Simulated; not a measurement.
Computed with an electronic-structure code on PBE0-D4/def2-TZVP structures; ΔE is electronic, products minus reactants. CBS: MP2 limit from def2 TZ/QZ plus the TZ coupled-cluster correction, frozen cores. DFT in def2-TZVPP. def2 core potentials past Kr. For Hf outer-core shells are correlated without core-valence functions, which leaves a few kJ/mol of doubt a bond. One conformer a species, not always the lowest.

Consider the substitution at a C–C bond: `CCOC(=O)C(C)CC` + `C[N](C)[Hf]([OH])([Cl])[N](C)C` → `CC[O][Hf]([Cl])([N](C)C)[N](C)C` + `CCOC(=O)CC`.

```tsv
level	ΔE (kJ/mol)
ωB97X-V	31.0
r2SCAN	29.3
SCS-MP2/def2-TZVPP	34.0
CCSD/def2-TZVPP	32.1
```

Question: What does CCSD(T)/CBS give? (Best estimate.)

Answer: the program gave: +36.7 kJ/mol. The listed levels differ from it by -5.7, -7.4, -2.7, -4.6 kJ/mol.

Largest T1 diagnostic among the species: 0.014.

In def2-TZVPP, CCSD(T) changes the Hartree–Fock value by +10.0 kJ/mol (the triples alone add +0.1 kJ/mol) and MP2 changes it by +16.9 kJ/mol. From PBE to PBE0 (25 % exact exchange), in def2-TZVPP and without D4, ΔE moves by +3.6 kJ/mol. The D4 term adds +3.5 kJ/mol with B3LYP and +1.7 kJ/mol with PBE0; it sums over pairs of atoms, weighted by their polarisabilities, and B3LYP, whose exchange is more repulsive, gets the larger term.

B3LYP here is the variant with VWN-RPA as its local correlation; programs differ in this.

CCSD(T)/CBS has its own doubt, a few kJ/mol and more with outer-core shells, so smaller differences from it don't rank the levels.

Wall-clock times of runs on species here (17 to 28 atoms): PBE0-D4/def2-TZVPP single point (4 runs), 2.7 to 9 s each; wB97X-V/def2-TZVPP single point (4 runs), 4.1 to 22 s each; CCSD(T)/def2-TZVPP single point (4 runs), 30 s to 1.7 min each; PBE0-D4/def2-TZVP relaxation (4 runs), 52 s to 2.3 min each. They ran on one NVIDIA H100 GPU, with 2 to 11 threads of AMD EPYC 7R13 (where recorded). Some hosts and some GPUs were shared, and the program was a development build.
